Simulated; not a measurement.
Results of a calculation; reference values are marked as such.
Pa3+, 88 electrons, occupied as [Rn] 5f2. Code: a radial shooting solver on a logarithmic mesh with Libxc functionals. Model: scalar-relativistic Kohn-Sham, PBE, spin-polarised, spherical densities, finite nucleus; open shells are filled with parallel spins first (spin-orbit coupling, left out, can overturn this in heavy ions); Fermi nuclear charge, rms radius 5.6995 fm.

Normalised radial functions P(r) = r R(r), r in bohr:

r	5d up
0.002402	0.0002
0.003204	0.0005
0.004307	0.0011
0.005791	0.0025
0.007785	0.0053
0.01038	0.0111
0.01396	0.0230
0.01877	0.0464
0.02503	0.0880
0.03366	0.1595
0.04525	0.2650
0.06084	0.3884
0.08115	0.4696
0.1091	0.4098
0.1467	0.1136
0.1972	-0.3521
0.263	-0.6650
0.3536	-0.4721
0.4754	0.2499
0.6392	0.9976
0.8526	1.2184
1.146	0.8899
1.541	0.4167
2.055	0.1266
2.763	0.0212
3.715	0.0017
4.995	0.0001

5d up: eigenvalue -115.83 eV, 2 radial nodes at r = 0.158, 0.435 bohr, <r> = 0.907 bohr, 90 % of the charge inside 1.32 bohr.

Timing: the run behind this took 0.31 s of wall time on one thread (processor not recorded).
